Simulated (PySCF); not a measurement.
Intended: H4OSeSi, singlet, at a GFN2-xTB geometry, CASSCF(2,3)/STO-3G in PySCF.

The PySCF input:
```python
from pyscf import gto, scf, mcscf
import numpy

mol = gto.M(
    atom='''
Si   -1.209995    0.038463    0.399665
O    -1.321160    1.603523    0.783923
Se    0.895030   -0.435051   -0.405152
H    -1.412861   -0.616342    1.676132
H    -2.079052   -0.350267   -0.700422
H    -1.034586    2.307887    0.206894
H     1.604695    0.083790    0.725891
''',
    basis='sto-3g',
    charge=0,
    spin=0,
    verbose=4,
)

mf = scf.RHF(mol)
mf.kernel()
mc = mcscf.CASSCF(mf, 37, 2)
mc.fix_spin_(ss=0.0)
mc.kernel()
occ = numpy.linalg.eigvalsh(mc.fcisolver.make_rdm1(mc.ci, mc.ncas, mc.nelecas))[::-1]
ss = mc.fcisolver.spin_square(mc.ci, mc.ncas, mc.nelecas)[0]
print('natural occupations', occ.round(4), ' <S^2>', round(ss, 4))
```

Output, abridged:

```

******** <class 'pyscf.scf.hf.RHF'> ********
method = RHF
initial guess = minao
damping factor = 0
level_shift factor = 0
DIIS = <class 'pyscf.scf.diis.CDIIS'>
diis_start_cycle = 1
diis_space = 8
diis_damp = 0
SCF conv_tol = 1e-09
SCF conv_tol_grad = None
SCF max_cycles = 50
direct_scf = True
direct_scf_tol = 1e-13
Set gradient conv threshold to 3.16228e-05
Initial guess from minao.
init E= -2731.89599097825
  HOMO = -0.466505699072635  LUMO = 0.0379427343799983  gap/eV = 13.72674
cycle= 1 E= -2735.23276487907  delta_E= -3.34  |g|= 0.513  |ddm|= 2.99
  HOMO = -0.183421901831511  LUMO = 0.356463602717492  gap/eV = 14.69103
cycle= 2 E= -2735.35272831893  delta_E= -0.12  |g|= 0.0949  |ddm|= 1.05
  HOMO = -0.243972435270722  LUMO = 0.359547301664477  gap/eV = 16.42261
cycle= 3 E= -2735.35651371353  delta_E= -0.00379  |g|= 0.0229  |ddm|= 0.183
  HOMO = -0.258974391524565  LUMO = 0.353627396126847  gap/eV = 16.66974
cycle= 4 E= -2735.35681742705  delta_E= -0.000304  |g|= 0.00467  |ddm|= 0.0515
  HOMO = -0.258579712971527  LUMO = 0.353426875269228  gap/eV = 16.65355
cycle= 5 E= -2735.35683555661  delta_E= -1.81e-05  |g|= 0.00073  |ddm|= 0.0159
  HOMO = -0.258704217076762  LUMO = 0.353630509159646  gap/eV = 16.66248
cycle= 6 E= -2735.35683601091  delta_E= -4.54e-07  |g|= 0.000192  |ddm|= 0.00238
  HOMO = -0.258711516410531  LUMO = 0.35361894058965  gap/eV = 16.66236
cycle= 7 E= -2735.35683604639  delta_E= -3.55e-08  |g|= 4.5e-05  |ddm|= 0.000719
  HOMO = -0.258712125182235  LUMO = 0.353618831251446  gap/eV = 16.66237
cycle= 8 E= -2735.35683604835  delta_E= -1.96e-09  |g|= 6.62e-06  |ddm|= 0.000188
  HOMO = -0.258710524045241  LUMO = 0.353619761729937  gap/eV = 16.66236
cycle= 9 E= -2735.35683604839  delta_E= -4e-11  |g|= 8.69e-07  |ddm|= 2.5e-05
  HOMO = -0.258710664865621  LUMO = 0.35361959474692  gap/eV = 16.66236
Extra cycle  E= -2735.35683604838  delta_E= 7.28e-12  |g|= 3.55e-07  |ddm|= 2.07e-06
converged SCF energy = -2735.35683604838
Traceback (most recent call last):
  File "input.py", line 24, in <module>
  File "site-packages/pyscf/mcscf/mc1step.py", line 870, in kernel
  File "site-packages/pyscf/mcscf/casci.py", line 878, in check_sanity
AssertionError
```

Problem. What went wrong, and how is it mended?

Solution. The active space reaches past the basis. The run stops with an error: `AssertionError`. Mend: 3 orbitals.
```diff
 mf.kernel()
-mc = mcscf.CASSCF(mf, 37, 2)
+mc = mcscf.CASSCF(mf, 3, 2)
 mc.fix_spin_(ss=0.0)
```
The mended run converges to -2735.37409 Eh.
